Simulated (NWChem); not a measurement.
Species: C2H10Al2O4; SMILES of its parts [OH][Al]([OH])[CH3].[Al]([CH3])([OH])[OH]

```xyz
18

Al     1.2757    -0.0357    -0.0694
Al    -1.2757     0.0357    -0.0694
C      0.0411     1.6678    -0.1240
H      0.9160     2.0754     0.4178
H     -0.7859     2.1355     0.4432
H      0.0267     2.0792    -1.1435
O      2.1098     0.1358     1.4241
H      2.8186    -0.4405     1.7125
O      2.1198    -0.2173    -1.5529
H      2.9552     0.2177    -1.7289
C     -0.0411    -1.6678    -0.1240
H     -0.9160    -2.0754     0.4178
H      0.7859    -2.1355     0.4432
H     -0.0267    -2.0792    -1.1435
O     -2.1098    -0.1358     1.4241
H     -2.8186     0.4405     1.7125
O     -2.1198     0.2173    -1.5529
H     -2.9552    -0.2177    -1.7289
```
Atoms are numbered in this order, from 1.

Results from NWChem. Pople sets run with spherical d functions. Structure relaxed at the PBE0/def2-SVP level. Not confirmed as a minimum by frequencies. GIAO values for the isolated, static molecule; σ is the absolute isotropic shielding, δ = σ(reference) − σ with the isolated reference molecule computed at the same levels (13C: tetramethylsilane, 1H: tetramethylsilane, 17O: water).

Q: What does the run give for Hartree-Fock/6-31G*? Quantities: σ Al1 (ppm); δ C3 (ppm); δ H4 (ppm); δ H5 (ppm); δ H6 (ppm); δ O9 (ppm); δ H10 (ppm).

A: 
| Property | Result |
|---|---|
| σ Al1 (ppm) | 552.2 |
| δ C3 (ppm) | -6.5 |
| δ H4 (ppm) | 0.58 |
| δ H5 (ppm) | 0.09 |
| δ H6 (ppm) | 0.06 |
| δ O9 (ppm) | 4.4 |
| δ H10 (ppm) | 1.01 |
